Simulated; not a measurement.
Correlation energies from several functionals, in hartree. Species: N4+ [He] 2s1; Cr [Ar] 3d5 4s1; Ar [Ar]; Tl2+ [Xe] 4f14 5d10 6s1. All-electron calculation, non-relativistic Kohn-Sham, PBE, spin-polarised, spherical densities, point nucleus. Program: a radial shooting solver on a logarithmic mesh with Libxc functionals. Every spin shell is full or empty, so the densities are truly spherical. Functionals are evaluated on that one density, not self-consistently.

functional        N4+        Cr        Ar     Tl2+
PW92         -0.21464   -1.9372   -1.4238  -8.3462
VWN5         -0.21566   -1.9469   -1.4302  -8.3804
PZ           -0.21383   -1.9270   -1.4218  -8.3526
PBE         -0.056983  -0.98345  -0.70446  -4.9159
PBEsol      -0.073787   -1.1357  -0.81722  -5.4976
LYP         -0.074537   -1.0081  -0.75141  -4.3363
AM05         -0.18788   -1.7754   -1.2937  -7.8701
TPSS        -0.055198  -0.98359  -0.70890  -4.9123
SCAN        -0.055993  -0.99195  -0.69195  -4.9392
r2SCAN      -0.056094   -1.0007  -0.69854  -4.9532
B95         -0.077260   -1.1539  -0.81605  -6.1055
Tao-Mo      -0.039802  -0.92415  -0.65019  -4.8075

Cost: 4 timed runs behind this took 0.13 to 0.43 s of wall time each, on one thread (processor not recorded).
